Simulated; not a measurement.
Values are calculated unless marked as measured or tabulated.
Task: Orbital eigenvalues (eV) of neutral bohrium, [Rn] 5f14 6d5 7s2, of relativity; Dirac values are averaged over j with weights 2j + 1. Spin-unpolarised spherical Kohn-Sham, LDA (Slater exchange, Perdew-Wang correlation), point nucleus unless stated (finite: rms radius 5.9733 fm), a radial shooting solver on a logarithmic mesh with Libxc functionals. A level marked "c x" has the speed of light scaled by that factor and shares open shells by 2j + 1; other Dirac levels either fill j = l - 1/2 first or share by 2j + 1.

| shell | non-rel. |
|---|---|
| 4p | -1613.7 |
| 4d | -1300.5 |
| 4f | -859.75 |
| 5s | -410.59 |
| 5p | -339.69 |
| 5d | -211.74 |
| 6s | -60.386 |
| 5f | -52.462 |
| 6p | -38.882 |
| 6d | -7.5291 |
| 7s | -4.6635 |
| 7p (empty) | -1.6029 |

Give the values at the level "Dirac, c x 5".

Result: 
shell       Dirac, c x 5  change of magnitude (%)
4p               -1621.3                    +0.47
4d               -1300.5                    0.00
4f               -857.29                    -0.29
5s               -415.63                    +1.23
5p               -341.59                    +0.56
5d               -211.53                    -0.10
6s               -61.253                    +1.44
5f               -51.838                    -1.19
6p               -39.078                    +0.50
6d               -7.4210                    -1.44
7s               -4.7182                    +1.17
7p (empty)       -1.5914                    -0.71

Of two timed runs behind this, the shorter needed 0.14 s of wall time and the longer 0.22 s, on one thread (processor not recorded).
